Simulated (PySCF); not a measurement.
Ga(F)2(Cl)(NH3) (ClF2GaH3N), SMILES N.[F][Ga]([Cl])[F] (of its parts, which are bonded in the computed structure), neutral, multiplicity 1.

Geometry optimised at PBE0-D3(BJ)/def2-SVP. The structure was generated by enumeration; whether it is a known compound was not checked.

Method: PySCF with PBE/def2-TZVP.

Symmetry labels are those of the subgroup Cs that the program uses (full group Cs).

Computed valence orbital energies around the gap with their symmetry:
```
orbital  symmetry  energy (eV)
-------  --------  -----------
HOMO−7         A"        -9.64
HOMO−6         A'        -9.40
HOMO−5         A'        -8.47
HOMO−4         A"        -8.46
HOMO−3         A"        -8.33
HOMO−2         A'        -8.23
HOMO−1         A'        -7.54
HOMO           A"        -7.43
LUMO           A'        -1.60
LUMO+1         A'        -0.57
LUMO+2         A'         0.71
LUMO+3         A"         0.79
```
